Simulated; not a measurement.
`F[CH2][Zn][F]` + CH₄ → `[CH3][Zn][CH2]F` + H–F  (formal exchange of groups at a Zn–F bond)

Gas-phase electronic energies from the program, PBE0-D4/def2-TZVP geometries. CCSD(T)/CBS is the MP2 limit (def2-TZVPP, def2-QZVPP) plus CCSD(T) − MP2 in def2-TZVPP, frozen cores. This one scheme is used for every species. DFT in def2-TZVPP. Scalar relativity is left out up to krypton. Each species was taken in one conformer, which may not be the lowest.

```csv
level,ΔE (kJ/mol)
B2PLYP,110.7
PBE0,102.4
MP2/def2-TZVPP,96.1
SCS-MP2/def2-TZVPP,104.2
CCSD(T)/def2-TZVPP,99.8
HF/def2-QZVPP,132.3
HF/CBS(def2),133.0
MP2/CBS(def2),99.9
```

Q: What does CCSD(T)/CBS give? (Estimate.)

A: The calculation gave: +103.6 kJ/mol. The listed levels differ from it by 7.1, -1.2, -7.5, 0.6, -3.8, 28.7, 29.4, -3.7 kJ/mol.

Largest T1 diagnostic among the species: 0.016.

The D4 term adds −3.4 kJ/mol with B3LYP and −1.9 kJ/mol with PBE0; it sums over pairs of atoms, weighted by their polarisabilities, and B3LYP, whose exchange is more repulsive, gets the larger term. In def2-TZVPP, CCSD(T) changes the Hartree–Fock value by −27.3 kJ/mol (the triples alone add −3.3 kJ/mol) and MP2 changes it by −30.9 kJ/mol.

B3LYP here is the variant with VWN-RPA as its local correlation; programs differ in this.

CCSD(T)/CBS has its own doubt, a few kJ/mol, so smaller differences from it don't rank the levels.

Wall times of runs on species here (2 to 9 atoms): CCSD(T)/def2-TZVPP single point (2 runs), 0.25 to 0.55 s each on 2 threads; PBE0-D4/def2-TZVP relaxation (4 runs), 0.76 to 23 s each on 2 to 4 threads. They ran on Arm Neoverse V1 or Intel Xeon 6975P-C (where recorded). Some hosts were shared, and the program was a development build.
